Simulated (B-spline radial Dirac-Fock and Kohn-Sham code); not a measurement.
Satellites and hypersatellites of the K lines of Rn⁴⁺

System: the Rn⁴⁺ ion, [Xe] 4f14 5d10 6s2 6p2.

Model: Dirac-Fock ΔSCF + Breit + QED. Program: a B-spline atomic structure program. Each two-hole energy is an average over J within one jj subconfiguration, not an observable level; in light atoms, where LS coupling holds, the j-resolved values are not observed lines, and for a K spectator the Kα1 hypersatellite is nearly forbidden. The model has no electron correlation.

Lines without a spectator: Kα2 (K-L2) 81062.0 eV, Kα1 (K-L3) 83780.9 eV, Kβ3 (K-M2) 94234.6 eV, Kβ1 (K-M3) 94855.6 eV. Shifts in eV with one spectator hole (a dash: not computed, or left out as unreliable):

| spectator hole | Kα2 | Kα1 | Kβ3 | Kβ1 |
| --- | --- | --- | --- | --- |
| K (1s) | +1246.0 | +1378.7 | +1624.5 | +1656.1 |
| L2 (2p1/2) | +169.7 | +239.7 | – | +427.6 |
| L3 (2p3/2) | +106.9 | +125.5 | +285.9 | – |
| M2 (3p1/2) | – | +40.1 | +70.9 | +84.7 |
| M3 (3p3/2) | +17.48 | – | +53.1 | +55.1 |
| M4 (3d3/2) | +5.34 | +2.36 | – | – |
| M5 (3d5/2) | -0.83 | +4.29 | – | – |

Run: 75 s of CPU time on 1 thread of Intel(R) Xeon(R) Platinum 8375C CPU @ 2.90GHz (shared host), peak memory 0.65 GiB.
